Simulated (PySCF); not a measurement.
Two species compared at the same levels of theory.

First species: C7H10.
Geometry (GFN2-xTB, Å), atoms numbered from 1 in this order:
```xyz
17
C7H10 angstrom
C     -1.2566   -1.2345   -1.1052
C     -1.5373   -0.2429   -0.2686
C     -0.6641    0.8922    0.0091
C     -1.1241    1.9495    0.6821
C      0.7187    0.8824   -0.5091
C      1.6618    0.0096   -0.1817
C      1.5176   -1.1080    0.7970
H     -0.3202   -1.2793   -1.6351
H     -1.9539   -2.0339   -1.2895
H     -2.4945   -0.2176    0.2377
H     -2.1319    1.9861    1.0611
H     -0.5048    2.8081    0.8787
H      0.9550    1.6861   -1.1956
H      2.6447    0.1022   -0.6281
H      1.6665   -2.0677    0.3016
H      2.2791   -1.0184    1.5717
H      0.5371   -1.1019    1.2639
```

Second species: C4H3ClF2O.
SMILES with atom numbers: `[CH3:1]/[C:2]([F:3])=[C:4](\[F:5])[C:6](=[O:7])[Cl:8]` (hydrogens: H9, H10, H11 on C1)

Levels: wB97X-D/def2-SVPD for dipole moment, HOMO energy, LUMO energy, HOMO–LUMO gap, static isotropic polarisability and electronic spatial extent ⟨r²⟩ about the centre of nuclear charge; TDDFT wB97X-D/def2-SVPD for lowest singlet excitation; TDA wB97X-D/def2-SVPD for lowest triplet excitation (Tamm–Dancoff); GFN2-xTB for rotational constant A and rotational constant C. Geometries: GFN2-xTB. Each species is one conformer at its optimised geometry, gas phase, non-relativistic unless stated. Electronic properties by PySCF.

Dipoles, sizes and rotational constants follow the conformer. The torsions of the flexible species, by atom-mapped SMILES:
- `[CH2:1]=[CH:2][C:3](=[CH2:4])/[CH:5]=[CH:6]\[CH3:7]`: C1–C2–C3–C4 168°, C2–C3–C5–C6 -63°
- `[CH3:1]/[C:2]([F:3])=[C:4](\[F:5])[C:6](=[O:7])[Cl:8]`: C2–C4–C6–O7 0°

```
                                                         property    column X   column Y
                                                    dipole moment      4.02 D     0.43 D
                                                      HOMO energy   -10.01 eV   -8.34 eV
                                                      LUMO energy    -0.64 eV    0.84 eV
                                                    HOMO–LUMO gap     9.37 eV    9.18 eV
                                        lowest singlet excitation     4.57 eV    5.47 eV
                         lowest triplet excitation (Tamm–Dancoff)     3.33 eV    3.25 eV
                                  static isotropic polarisability     71.1 au    87.4 au
electronic spatial extent ⟨r²⟩ about the centre of nuclear charge  1216 bohr²  817 bohr²
                                            rotational constant A   3.179 GHz  3.278 GHz
                                            rotational constant C   0.849 GHz  1.684 GHz
```

Which column belongs to which species?

Column X is the second species and column Y the first. The first has 17 atoms and 52 electrons, the second 11 and 70.

How does each property change from the first species to the second?

dipole moment +3.59 D; HOMO energy -1.67 eV; LUMO energy -1.48 eV; HOMO–LUMO gap +0.19 eV; lowest singlet excitation -0.90 eV; lowest triplet excitation (Tamm–Dancoff) +0.08 eV; static isotropic polarisability -16.3 au; electronic spatial extent ⟨r²⟩ about the centre of nuclear charge +399 bohr²; rotational constant A -0.099 GHz; rotational constant C -0.835 GHz.

On the first: The vertical singlet–triplet gap S1 − T1 is 2.22 eV (TDDFT singlet less Tamm–Dancoff triplet; S1: HOMO→LUMO, weight 0.82; T1: HOMO→LUMO, weight 0.87). The dipole equals about 1.4 × 10⁻³⁰ C·m (1 D = 3.33564 × 10⁻³⁰ C·m).

On the second: The principal polarisabilities are 46.1, 65.5 and 101.6 au; their mean is the isotropic value. No computed singlet falls in the visible range (750 to 380 nm, 1.65 to 3.26 eV); S1 lies 1.31 eV above its blue end.

Timing: of two timed runs behind this (TDDFT wB97X-D/def2-SVPD; inputs of 11 to 17 atoms), the shorter took 33 s of wall time and the longer 45 s, on one thread of Arm Neoverse V2 (where recorded). Some hosts were shared with other jobs.
